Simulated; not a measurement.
Po51+, 33 electrons, occupied as [Ar] 3d10 4s2 4p3 (the NIST ground configuration). Calculated with a radial shooting solver on a logarithmic mesh with Libxc functionals: Dirac Kohn-Sham, LB94 model potential, spin-unpolarised, spherical densities, finite nucleus; open shells fill j = l - 1/2 first; Fermi nuclear charge, rms radius 5.5628 fm.

Radial electron density D(r) = 4 pi r^2 rho(r):

```
   r/bohr * D(r) (the largest magnitude, 156, reaches the edge; | marks zero)
0.0009653 |    *
 0.001088 |     *
 0.001217 |      *
 0.001373 |       *
 0.001547 |        *
 0.001745 |          *
 0.001967 |            *
 0.002218 |              *
 0.002501 |                *
  0.00282 |                  *
 0.003179 |                     *
 0.003585 |                        *
 0.004009 |                           *
 0.004521 |                              *
 0.005097 |                                 *
 0.005747 |                                    *
 0.006479 |                                      *
 0.007306 |                                        *
 0.008237 |                                          *
 0.009287 |                                           *
  0.01047 |                                           *
  0.01181 |                                           *
  0.01331 |                                          *
  0.01489 |                                        *
  0.01679 |                                       *
  0.01893 |                                      *
  0.02134 |                                      *
  0.02406 |                                       *
  0.02713 |                                         *
  0.03059 |                                            *
  0.03449 |                                                *
  0.03889 |                                                   *
  0.04384 |                                                      *
  0.04904 |                                                      *
  0.05529 |                                                    *
  0.06234 |                                                *
  0.07029 |                                            *
  0.07925 |                                         *
  0.08936 |                                        *
   0.1007 |                                          *
   0.1136 |                                             *
   0.1281 |                                               *
   0.1444 |                                               *
   0.1628 |                                          *
   0.1821 |                                  *
   0.2053 |                         *
   0.2315 |                  *
    0.261 |             *
   0.2943 |          *
   0.3318 |        *
   0.3741 |      *
   0.4218 |    *
   0.4756 |  *
   0.5363 |*
   0.5998 *
   0.6763 *
   0.7625 *
   0.8597 *
   0.9694 *
```

D(r) has 3 maxima, at r = 0.0103, 0.0471, 0.133 bohr, and minima at 0.0207, 0.0872 bohr, inside which lie 2.06, 11.01 electrons.

Run time: the calculation behind this took 0.07 s (wall time) on one thread (processor not recorded).
